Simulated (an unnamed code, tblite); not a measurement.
Cost and result up the ladder for Cu(IH)(NCS) (C4H4CuN3S) (13 atoms). Total charge 0; singlet. Geometry: PBE-D4/def2-SVP.

```xyz
13

Cu    1.253    0.248    0.923
C    -0.228   -0.046   -0.166
N    -0.325    0.059   -1.527
C    -1.594   -0.236   -2.000
C    -2.346   -0.545   -0.896
N    -1.495   -0.421    0.191
H     0.468    0.328   -2.109
H    -1.859   -0.206   -3.061
H    -3.396   -0.837   -0.804
H    -1.759   -0.586    1.163
N     2.695    0.535    1.981
C     3.652    0.726    2.682
S     4.934    0.982    3.622
```

The unnamed code on 4 threads of AMD EPYC 9B45 on a shared host; xTB runs through tblite. Times are rough, summed over both states, and most runs start from the orbitals of an earlier one. PBE0-D4/def2-TZVP serves as the yardstick here, not as an exact answer. The other state is a doublet.

The xTB rows come from tblite. LC-ωPBE has ω = 0.4 bohr⁻¹.

Raw xTB energies of ions are shifted by several eV.

```json
{"level": "GFN1-xTB", "functions": "54", "vertical IE (eV)": "12.53", "difference from PBE0-D4/def2-TZVP (eV)": "5.12"}
{"level": "GFN2-xTB", "functions": "50", "vertical IE (eV)": "11.91", "difference from PBE0-D4/def2-TZVP (eV)": "4.51"}
{"level": "PBE-D4/def2-TZVP (with forces)", "functions": "323", "wall time": "9.7 s", "vertical IE (eV)": "7.21", "difference from PBE0-D4/def2-TZVP (eV)": "-0.19"}
{"level": "LC-ωPBE/def2-TZVP", "functions": "323", "wall time": "12 s", "vertical IE (eV)": "7.55", "difference from PBE0-D4/def2-TZVP (eV)": "0.15"}
{"level": "PBE0-D4/def2-TZVP", "functions": "323", "wall time": "19 s", "vertical IE (eV)": "7.40", "difference from PBE0-D4/def2-TZVP (eV)": "0.00"}
```
